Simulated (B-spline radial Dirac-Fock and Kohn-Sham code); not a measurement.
Method: ΔSCF Dirac-Fock with Breit, self-energy and vacuum polarisation, finite nucleus, configuration average. Computed with a radial B-spline solver. Free neutral atoms.

Question: Order these X-ray lines by photon energy, lowest first.
A. Gd Lβ4
B. Cu Kβ3
C. Bk Mγ
D. Ba Lβ4
E. Dy Lβ3
F. Dy Lβ15

Answer: C (4082.1 eV), D (4854.9 eV), A (6689.3 eV), E (7374.4 eV), F (7622.1 eV), B (8900.3 eV).
